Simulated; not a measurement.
Program: an electronic-structure code. Geometries: PBE0-D4/def2-TZVP. ΔE: electronic, gas phase. CBS: MP2 limit from def2 TZ/QZ plus the TZ coupled-cluster correction, frozen cores. For Ge, Se outer-core shells are correlated without core-valence functions, which leaves a few kJ/mol of doubt a bond. Scalar relativity is left out up to krypton. One conformer a species, not always the lowest.

Consider the ligand exchange at the Si–O bond: `[SiH3][O][GeH3]` + `NC(Cl)=[Se]` → `[SiH3]NC(Cl)=[Se]` + `[OH][GeH3]`.

```
          level  ΔE (kcal/mol)
  HF/def2-TZVPP           18.2
CCSD/def2-TZVPP           13.6
```

(1) What does CCSD(T)/CBS give? (Estimate.)

Largest T1 diagnostic among the species: 0.016.

## Answers

(1) Computed: +12.7 kcal/mol. The listed levels differ from it by 5.5, 0.9 kcal/mol.

From BLYP to BHLYP (50 % exact exchange), in def2-TZVPP and without D4, ΔE moves by +2.0 kcal/mol. In def2-TZVPP, CCSD(T) changes the Hartree–Fock value by −5.5 kcal/mol (the triples alone add −0.9 kcal/mol) and MP2 changes it by −6.0 kcal/mol.

CCSD(T)/CBS has its own doubt, a few kJ/mol and more with outer-core shells, so smaller differences from it don't rank the levels.

Wall-clock times of runs on species here (6 to 9 atoms): PBE0-D4/def2-TZVPP single point (4 runs), 0.4 to 5.5 s each; PBE0-D4/def2-TZVP vibrational analysis (4 runs), 11 s to 2.8 min each. They ran on 2 to 4 threads of various AMD EPYC, Arm Neoverse and Intel Xeon processors (where recorded). Some hosts were shared, so the times are rough. The program was a development build.
